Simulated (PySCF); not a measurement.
**From a computed spectrum to the compound**

A species of 7 atoms with charge 0 has these harmonic modes (PBE0, small Gaussian bases with core potentials, PySCF 2.14.0):

```tsv
cm⁻¹	km/mol	symmetry
-15	–	a2''
54	9.7	e'
54	9.7	e'
112	5.7	a2''
116	0.0	e''
116	0.0	e''
125	0.0	a2'
180	1.2	e'
180	1.2	e'
402	0.0	a1'
415	204.2	e'
415	204.2	e'
2130	771.4	e'
2130	771.4	e'
2152	0.0	a1'
```

(1) Which species is it, and in which structure?

Answers

(1) Gd(NC)3 (singlet in the valence; each metal's 4f electrons, 7 of them, lie in its core potential, out of spins and levels):
```xyz
7

Gd    0.0000    0.0000    0.0000
N     2.2238    0.0000    0.0000
C     3.4108    0.0000    0.0000
N    -1.1119    1.9258    0.0000
C    -1.7054    2.9538    0.0000
N    -1.1119   -1.9258    0.0000
C    -1.7054   -2.9538    0.0000
```
 Negative wavenumbers this small are taken as noise. An lcecp potential fixes the number of 4f electrons, so in runs with it no electron can move into or out of that shell.
 The answer isn't unique; the calculation gave this one.

Cost: the PySCF run behind this (7 atoms in its input) took 42 s (wall time) on 2 threads of Arm Neoverse V2. The host was shared with other jobs, which can slow a run.
